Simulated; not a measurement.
A nudged elastic band was laid between two geometries of C2H6ClGeN (11 atoms, charge 0, multiplicity 1).

Computed with RKS B3LYP/def2-SVP.

```yaml
movable_images: 7
climbing_image: from the first iteration
spring: 5.0 eV/Å²
optimiser: lbfgs
start_path: through a guess of the saddle point
force_threshold: 0.05 eV/Å
iteration_limit: 60
end_points: relaxed
```

First end point:

```xyz
11
Properties=species:S:1:pos:R:3
N 0.003 2.237 1.386
C 0.364 1.043 1.141
Ge -0.677 -0.331 0.158
C 0.426 -1.072 -1.314
Cl 1.913 -1.848 -0.632
H -0.936 2.433 1.009
H 1.363 0.736 1.503
H -1.086 -1.496 1.082
H -1.936 0.362 -0.422
H -0.119 -1.838 -1.883
H 0.750 -0.284 -2.007
```

Last end point:

```xyz
11
Properties=species:S:1:pos:R:3
N 0.362 1.632 1.560
C 0.178 1.485 0.279
Ge -0.824 -0.143 -0.206
C 0.361 -1.211 -1.379
Cl 1.805 -1.791 -0.449
H 0.047 1.001 2.315
H 0.887 2.439 1.913
H -1.255 -1.041 0.999
H -2.076 0.266 -1.017
H -0.150 -2.095 -1.783
H 0.729 -0.598 -2.212
```

**Question.** Which bonds break or form, and what moves?

**Answer.** Bonds broken: C2–H7. Bonds formed: N1–H7.

**Question.** Give the energies along the band, and the barrier.

**Answer.** It converged. The highest image is number 5 of 0 to 8, 3.55 eV above the first end and 2.17 eV above the last; the last end lies 1.38 eV above the first. Neighbouring images differ by up to 2.4 eV, so the band resolves the path poorly. The order of the stationary point at the top wasn't checked. The orbitals stay closed-shell, which can raise the energy where a bond breaks towards radicals; this wasn't checked here.

| image | path coordinate (Å) | energy (eV) | C2–H7 (Å) | N1–H7 (Å) |
| --- | --- | --- | --- | --- |
| 0 | 0.00 | 0.00 | 1.11 | 2.03 |
| 1 | 0.57 | 0.01 | 1.11 | 2.03 |
| 2 | 1.15 | 0.03 | 1.11 | 2.03 |
| 3 | 1.73 | 0.06 | 1.10 | 2.01 |
| 4 | 2.30 | 1.15 | 1.11 | 1.66 |
| 5 | 2.88 | 3.55 | 1.33 | 1.18 |
| 6 | 3.61 | 1.58 | 1.93 | 1.02 |
| 7 | 4.34 | 1.43 | 2.02 | 1.03 |
| 8 | 5.07 | 1.38 | 2.02 | 1.03 |

**Question.** What is the geometry of the highest image?

**Answer.** 
```xyz
11
Properties=species:S:1:pos:R:3
N 0.067 1.962 1.678
C 0.480 1.152 0.727
Ge -0.657 -0.264 -0.093
C 0.415 -1.269 -1.413
Cl 1.776 -2.126 -0.585
H -0.859 1.936 2.163
H 1.222 1.977 1.459
H -1.195 -1.239 0.982
H -1.853 0.422 -0.806
H -0.184 -2.023 -1.940
H 0.853 -0.584 -2.152
```

The band took 47 iterations and about 17 core-minutes.

Run time: 8.9 min on 2 threads of AMD EPYC 9R45 96-Core Processor (Zen 5), on a shared host, peak memory 0.37 GiB.
